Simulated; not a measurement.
Born–Oppenheimer molecular dynamics of ClH8NSi2 (12 atoms, charge 0, multiplicity 1). It starts from a rough guess of a transition structure, not a stationary point.

These are results of UKS CAM-B3LYP-D4/STO-3G, not measurements.

```yaml
ensemble: NVE (velocity Verlet)
time_step: 0.5 fs
steps_asked: 150
starting_velocities_drawn_for: 100 K
seed: 826261
```

Frames 0.5 fs apart, positions in Å.

Velocities at 60.0 fs (Å/ps):

```
Si -7.83 -24.41 8.84
Cl -3.69 6.66 -2.93
H 6.70 -45.10 1.04
H -8.88 -9.57 -18.37
N -10.78 4.39 17.44
H 17.30 1.57 -69.22
Si 17.79 16.30 -11.85
H -28.77 23.51 33.81
H 0.79 -18.59 -23.46
H -22.41 -18.44 -37.33
H 24.87 1.22 23.99
H 12.52 -3.57 34.02
```

```xyz
12
Properties=species:S:1:pos:R:3 time_fs=60.0 energy_less_start_eV=-3.265 T=2624
Si -1.084 -0.889 0.238
Cl 0.173 -1.931 -0.820
H -2.413 -1.381 -0.164
H -0.910 0.434 -0.301
N -0.825 -1.131 1.960
H 0.998 0.659 -2.289
Si 1.472 1.489 -1.254
H -0.809 -2.178 2.122
H 0.021 -0.746 2.461
H 1.203 0.767 -0.032
H 2.884 1.817 -1.340
H 0.682 2.716 -1.240
12
Properties=species:S:1:pos:R:3 time_fs=60.5 energy_less_start_eV=-3.270 T=2628
Si -1.088 -0.902 0.242
Cl 0.171 -1.928 -0.821
H -2.409 -1.404 -0.163
H -0.915 0.429 -0.309
N -0.831 -1.129 1.969
H 1.006 0.659 -2.325
Si 1.481 1.497 -1.260
H -0.824 -2.165 2.139
H 0.021 -0.755 2.448
H 1.193 0.758 -0.051
H 2.896 1.817 -1.329
H 0.689 2.714 -1.224
12
Properties=species:S:1:pos:R:3 time_fs=61.0 energy_less_start_eV=-3.248 T=2611
Si -1.092 -0.913 0.247
Cl 0.169 -1.925 -0.823
H -2.404 -1.426 -0.160
H -0.921 0.425 -0.316
N -0.836 -1.127 1.978
H 1.016 0.660 -2.361
Si 1.490 1.505 -1.266
H -0.839 -2.151 2.157
H 0.020 -0.764 2.434
H 1.183 0.750 -0.070
H 2.907 1.817 -1.317
H 0.696 2.711 -1.207
12
Properties=species:S:1:pos:R:3 time_fs=61.5 energy_less_start_eV=-3.204 T=2578
Si -1.097 -0.925 0.252
Cl 0.168 -1.922 -0.825
H -2.397 -1.447 -0.156
H -0.928 0.419 -0.320
N -0.842 -1.125 1.986
H 1.026 0.662 -2.396
Si 1.499 1.513 -1.272
H -0.854 -2.138 2.176
H 0.021 -0.772 2.419
H 1.175 0.743 -0.090
H 2.917 1.817 -1.306
H 0.704 2.708 -1.190
12
Properties=species:S:1:pos:R:3 time_fs=62.0 energy_less_start_eV=-3.151 T=2537
Si -1.102 -0.936 0.257
Cl 0.167 -1.919 -0.827
H -2.390 -1.468 -0.150
H -0.936 0.412 -0.322
N -0.847 -1.123 1.994
H 1.038 0.666 -2.430
Si 1.507 1.522 -1.278
H -0.869 -2.126 2.196
H 0.022 -0.780 2.404
H 1.169 0.737 -0.110
H 2.926 1.817 -1.295
H 0.713 2.705 -1.174
12
Properties=species:S:1:pos:R:3 time_fs=62.5 energy_less_start_eV=-3.105 T=2502
Si -1.107 -0.948 0.262
Cl 0.166 -1.917 -0.829
H -2.382 -1.489 -0.143
H -0.946 0.404 -0.321
N -0.853 -1.121 2.002
H 1.051 0.673 -2.461
Si 1.516 1.529 -1.284
H -0.884 -2.116 2.217
H 0.026 -0.785 2.389
H 1.163 0.732 -0.130
H 2.934 1.816 -1.285
H 0.721 2.703 -1.158
12
Properties=species:S:1:pos:R:3 time_fs=63.0 energy_less_start_eV=-3.080 T=2483
Si -1.113 -0.958 0.267
Cl 0.166 -1.915 -0.832
H -2.375 -1.510 -0.135
H -0.957 0.394 -0.317
N -0.859 -1.119 2.010
H 1.067 0.684 -2.489
Si 1.525 1.537 -1.289
H -0.900 -2.109 2.240
H 0.033 -0.789 2.374
H 1.159 0.727 -0.150
H 2.942 1.816 -1.274
H 0.729 2.702 -1.143
12
Properties=species:S:1:pos:R:3 time_fs=63.5 energy_less_start_eV=-3.083 T=2486
Si -1.118 -0.969 0.273
Cl 0.166 -1.913 -0.835
H -2.368 -1.530 -0.126
H -0.970 0.383 -0.311
N -0.866 -1.116 2.018
H 1.085 0.698 -2.513
Si 1.533 1.545 -1.296
H -0.917 -2.105 2.264
H 0.042 -0.792 2.360
H 1.157 0.724 -0.171
H 2.949 1.815 -1.265
H 0.737 2.702 -1.129
12
Properties=species:S:1:pos:R:3 time_fs=64.0 energy_less_start_eV=-3.112 T=2508
Si -1.124 -0.979 0.279
Cl 0.166 -1.911 -0.838
H -2.363 -1.552 -0.116
H -0.984 0.370 -0.302
N -0.872 -1.114 2.025
H 1.105 0.717 -2.533
Si 1.542 1.552 -1.302
H -0.934 -2.104 2.290
H 0.053 -0.794 2.346
H 1.156 0.720 -0.191
H 2.955 1.815 -1.256
H 0.745 2.705 -1.115
12
Properties=species:S:1:pos:R:3 time_fs=64.5 energy_less_start_eV=-3.159 T=2544
Si -1.130 -0.989 0.285
Cl 0.166 -1.909 -0.841
H -2.359 -1.573 -0.105
H -0.999 0.356 -0.291
N -0.879 -1.111 2.032
H 1.127 0.739 -2.549
Si 1.550 1.559 -1.308
H -0.951 -2.104 2.317
H 0.066 -0.794 2.332
H 1.156 0.717 -0.212
H 2.962 1.815 -1.246
H 0.752 2.709 -1.102
12
Properties=species:S:1:pos:R:3 time_fs=65.0 energy_less_start_eV=-3.216 T=2588
Si -1.137 -0.999 0.291
Cl 0.166 -1.908 -0.844
H -2.357 -1.595 -0.093
H -1.015 0.340 -0.277
N -0.886 -1.109 2.038
H 1.150 0.765 -2.561
Si 1.559 1.566 -1.314
H -0.968 -2.106 2.344
H 0.079 -0.795 2.319
H 1.158 0.714 -0.232
H 2.968 1.815 -1.238
H 0.759 2.715 -1.089
12
Properties=species:S:1:pos:R:3 time_fs=65.5 energy_less_start_eV=-3.276 T=2633
Si -1.143 -1.008 0.297
Cl 0.167 -1.907 -0.847
H -2.357 -1.617 -0.081
H -1.033 0.325 -0.260
N -0.892 -1.106 2.045
H 1.176 0.795 -2.570
Si 1.567 1.573 -1.321
H -0.985 -2.107 2.372
H 0.091 -0.796 2.305
H 1.161 0.712 -0.252
H 2.975 1.816 -1.230
H 0.766 2.722 -1.078
```

Of the whole run (75 fs, mean temperature of the second half 2417 K): The conserved energy stayed within 0.28 meV per atom of its start (net change -0.05 meV per atom), so the integration is sound. The system heated up, since it started high on the potential surface and ran downhill. A run of 0.075 ps of so small a system gives no equilibrium averages. The orbitals stay closed-shell, which can raise the energy where a bond breaks towards radicals; this wasn't checked here. Limits of this set-up: minimal basis.

The run took 9.5 min on 1 thread of Arm Neoverse V2, on a shared host, peak memory 0.17 GiB.
